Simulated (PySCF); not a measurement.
Cost of one run: geometry optimisation, `N#CCP/C=C/C`.

Method: PBE0-D3(BJ)/def2-SVP geometry optimisation, gas phase (PySCF 2.14.0). Work: geometry optimisation from a GFN2-xTB start shaken at random, density fitting. The command runs a driver script over a list of jobs; the input below is this job's line of settings and its coordinates in Å.

Command:
```bash
OMP_NUM_THREADS=1 python probes_run.py task.json out
```

Input:
```
{"job": {"xc": "PBE0", "basis": "def2-SVP", "d3": "d3bj", "grid": 1, "shake": 0.01, "kind": "geom"}, "charge": 0, "multiplicity": 1}
C      2.540700     0.727550    -0.149980
C      1.294190     0.241170    -0.838400
C      0.410920    -0.605500    -0.310220
P     -1.019120    -1.133810    -1.208500
C     -2.324760    -0.489730     0.025580
C     -2.333800     0.952950    -0.028560
N     -2.293570     2.087960    -0.087730
H      2.628330     0.348100     0.843650
H      2.481260     1.845370    -0.070870
H      3.404040     0.486220    -0.720210
H      1.123690     0.611090    -1.831790
H      0.580650    -0.986440     0.709830
H     -1.116250    -2.419610    -0.665260
H     -3.324390    -0.866580    -0.229730
H     -2.067210    -0.816140     1.049280
```

Hardware: one thread of an Arm Neoverse V2, shared host with 96 logical CPUs at a one-minute load of 44. PySCF's memory limit was set to 1200 MB.

The basis has 142 functions.

Task: What wall time should be expected on this hardware?

Result: About 55 s. The run took 7 energy-and-gradient evaluations and 49 SCF cycles, 7.9 s an evaluation on average.

Task: How much memory does it need at the peak?

Result: About 0.55 GiB. Peak memory is the resident size of the whole Python process, interpreter and libraries included.

Task: At this speed, how long would 20000 such jobs take on 8 cores, one job a core?

Result: 20000/8 gives 2500 rounds of 55 s, about 38 h of wall time and 310 core-hours, if the jobs don't slow each other.

Other jobs ran on the host; a repeat could differ by tens of per cent or more.

The run converged: final energy -590.69932 Eh after 6 steps; dipole 3.54 D.
